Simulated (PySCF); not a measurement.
PySCF input:

```python
from pyscf import gto, scf, dft

mol = gto.M(
    atom='''
    Sn   -0.01876508    0.00590303    0.48822962
    Cl    1.34296491    1.56781976   -0.68648957
    Cl   -1.28777351   -1.58518162   -0.74947989
    ''',
    basis='def2-tzvpd',
    ecp='def2-tzvp',
    charge=0,
    spin=2,
    verbose=4,
)

mf = dft.UKS(mol, xc='m06l').density_fit(auxbasis='def2-universal-jkfit')
mf.grids.level = 4
mf.conv_tol = 1e-9
mf.max_cycle = 100
mf.max_memory = 1500
mf.kernel()
if not mf.converged:
    mf = mf.newton()
    mf.kernel(mf.make_rdm1())
for _ in range(2):
    mo, _, stable, _ = mf.stability(return_status=True)
    if stable:
        break
    mf.kernel(mf.make_rdm1(mo, mf.mo_occ))
mf.analyze()
```

Q: Predict the final energy.

A: -1134.88554 Eh (M06-L/def2-TZVPD).

This is an excited triplet: at this geometry the singlet lies 2.51 eV lower at RI-MP2/CBS(def2-TZVPPD,def2-QZVPPD)+[CCSD(T)-MP2]/def2-TZVPPD.
